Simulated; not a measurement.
Born–Oppenheimer molecular dynamics of CH$_{4}$B$_{2}$O (8 atoms, charge 0, multiplicity 1). It starts from a relaxed structure.

Level of theory: UHF/6-31G.

```yaml
ensemble: NVE (Milne-controlled integrator)
time_step: 0.5 fs
steps_asked: 150
starting_velocities_drawn_for: 300 K
seed: 246710
```

First frame:

```xyz
8
Properties=species:S:1:pos:R:3
B -0.585 0.694 -0.623
C 0.670 0.316 0.299
B -0.133 -1.071 0.266
O -1.179 -0.594 -0.566
H -1.028 1.614 -1.211
H 0.756 0.819 1.256
H 1.649 0.331 -0.168
H -0.059 -2.166 0.692
```

(1) What does the run give?

(2) What happens to the structure?

(3) How do temperature and energy run in time?

## Answers

(1) The run went to its last step.

```
steps done                                               : 150
time covered                                             : 75 fs
mean temperature over the second half                    : 145 K
spread of the potential energy over the second half      : 4.3 meV per atom
mean potential energy of the second half above the start : 15.0 meV per atom
```

The conserved energy stayed within 0.0096 meV per atom of its start (net change -0.0015 meV per atom), so the integration is sound. The temperature averaged 0.48 of the 300 K drawn at the start: a run that starts near a minimum puts about half its kinetic energy into the potential. A run of 0.075 ps of so small a system gives no equilibrium averages. Limits of this set-up: no polarisation functions.

(2) The same pairs are bonded in the first frame and the last. Pairs count as bonded within 1.25 times the sum of covalent radii (0.12 Å more for H–H). This is one draw of velocities; another would differ in detail.

(3) 
| time (fs) | T (K) | potential energy less start (eV) | conserved less start (meV/atom) |
| --- | --- | --- | --- |
| 0.0 | 300 | 0.000 | 0.00 |
| 6.0 | 83 | 0.168 | 0.00 |
| 12.0 | 140 | 0.124 | 0.00 |
| 18.0 | 214 | 0.067 | 0.00 |
| 24.0 | 71 | 0.177 | 0.00 |
| 30.0 | 196 | 0.081 | 0.00 |
| 36.0 | 138 | 0.126 | 0.00 |
| 42.0 | 170 | 0.101 | 0.00 |
| 48.0 | 168 | 0.103 | 0.00 |
| 54.0 | 93 | 0.161 | 0.00 |
| 60.0 | 202 | 0.076 | 0.00 |
| 66.0 | 80 | 0.171 | 0.00 |
| 72.0 | 163 | 0.106 | 0.00 |

Time of the run: 79 s on 1 CPU thread of a shared host.
